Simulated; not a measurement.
The same molecule with X = F, Cl, Br. PBE0-D4/def2-TZVP geometries, multiplicity 1.

Scalar relativity is left out up to krypton. Spin–orbit coupling is left out; it splits and shifts lone-pair levels of the heavy atoms by tenths of an eV.

```tsv
X	molecule	mean X–C bond length / Å	size of the dipole moment (B3LYP/def2-TZVPP) / D	size of the dipole moment (PBE/def2-TZVPP) / D	size of the dipole moment (ωB97M-V/def2-TZVPP) / D
F	`C=[C](F)[GeH3]`	1.351	1.30	1.14	1.32
Cl	`C=[C](Cl)[GeH3]`	1.738	1.34	1.23	1.39
```

Question: Give the row for X = Br, `C=[C]([GeH3])Br`. (Estimate.)

Answer: The calculation gave: 
```json
{"X": "Br", "molecule": "`C=[C]([GeH3])Br`", "mean X–C bond length / Å": "1.901", "size of the dipole moment (B3LYP/def2-TZVPP) / D": "1.42", "size of the dipole moment (PBE/def2-TZVPP) / D": "1.31", "size of the dipole moment (ωB97M-V/def2-TZVPP) / D": "1.48"}
```

From F to Br the mean X–C bond length rises at each step, by 0.550 Å in all. Bonds lengthen as the atom grows down the group. Dipoles are sizes alone, and their direction can turn along the series.

B3LYP here is the variant with VWN-RPA as its local correlation; programs differ in this.

Wall-clock times of runs on species here (9 atoms): PBE0-D4/def2-TZVPP single point (3 runs), 2.2 to 3.7 s each; PBE0-D4/def2-TZVP vibrational analysis (2 runs), 95 to 98 s each. They ran on 4 threads of Arm Neoverse V1 or Intel Xeon at 2.6 GHz. The hosts were shared with other jobs. The program was a development build.
